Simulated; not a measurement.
All-electron atom: Pa XX in [Xe] 4f14 5d4 (the NIST ground configuration). Calculated with a radial shooting solver on a logarithmic mesh with Libxc functionals: Dirac Kohn-Sham, PBE, spin-unpolarised, spherical densities, point nucleus; open shells are shared between the two j in proportion to 2j + 1.

Radial electron density D(r) = 4 pi r^2 rho(r):

r (bohr),D(r) (e/bohr)
0.0009424,20.31
0.00108,24.27
0.001237,28.89
0.001406,33.91
0.001611,40.01
0.001845,46.96
0.002114,54.76
0.002403,62.89
0.002753,72.27
0.003154,82.28
0.003613,92.71
0.004107,102.6
0.004705,112.8
0.00539,122.2
0.006176,130.2
0.007019,135.8
0.008042,139.5
0.009213,140.4
0.01056,138.6
0.01209,134.6
0.01374,129.9
0.01575,125.3
0.01804,123.1
0.02067,124.8
0.02349,130.9
0.02691,141.9
0.03083,155.3
0.03533,167.7
0.04015,174.6
0.046,174.2
0.0527,165.8
0.06038,153.1
0.06862,143.3
0.07862,141.1
0.09007,149.2
0.1032,162.2
0.1173,169.6
0.1344,163.8
0.154,143.6
0.1764,119.1
0.2021,104.4
0.2297,105.2
0.2631,115.1
0.3015,120.3
0.3454,110.4
0.3925,89.29
0.4497,64.28
0.5152,45.97
0.5903,36.19
0.6709,30.84
0.7686,24.73
0.8806,17.04
1.009,9.573
1.147,4.510
1.314,1.590
1.505,0.4247
1.724,0.08274
1.96,0.01280
2.245,0.001188

D(r) has 4 maxima, at r = 0.00899, 0.0428, 0.119, 0.297 bohr, and minima at 0.0183, 0.0755, 0.214 bohr, inside which lie 2.07, 10.91, 30.25 electrons.

The calculation behind this needed 0.19 s (wall time) on one thread (processor not recorded).
